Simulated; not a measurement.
A structure drawn as `[AsH2]C=C1CO1`, with this starting geometry:

```xyz
10

As   -1.5361    0.4590   -1.7319
C    -0.5910    0.5617    0.0219
C     0.2566   -0.3821    0.3646
C     1.1400   -1.0834    1.2121
O     0.9556   -1.7094    0.0550
H    -1.9657    1.9861   -1.5414
H    -0.2247    0.8317   -2.4710
H    -0.7458    1.3434    0.7077
H     2.0814   -0.5184    1.2801
H     0.6298   -1.4885    2.1027
```

The species carries charge 0 and has multiplicity 1.

Task: Relax it with the program at PBE-D4/def2-SVP and then PBE0-D4/def2-TZVP. Is the drawn bonding still there?

Result: Yes, every drawn bond is still there and no new one forms.

Task: Give the relaxed structure. (Estimate.)

Result: the program gave:
Z-matrix (Å, degrees):
```
C
O 1 1.465
C 1 1.431 2 55.2
H 1 1.086 2 114.3 3 111.0
H 1 1.086 2 114.3 3 -111.0
C 3 1.317 1 156.7 2 -180.0
As 6 1.938 3 120.4 1 180.0
H 6 1.082 3 117.9 1 -0.0
H 7 1.526 6 95.4 3 134.3
H 7 1.526 6 95.5 3 -134.0
```
All modes are real.

Atoms count as bonded under 1.1 times the sum of their covalent radii (H–H under 0.85 Å, pairs among N, O and F under 1.55 Å), and a drawn bond as lost past 1.3 times.

Wall-clock times of runs on this molecule (10 atoms): PBE0-D4/def2-SVP single point, 1.3 s; PBE0-D4/def2-TZVP relaxation, 29 s; PBE0-D4/def2-TZVP vibrational analysis, 2.6 min. They ran on 4 threads (processor not recorded). The program was a development build.
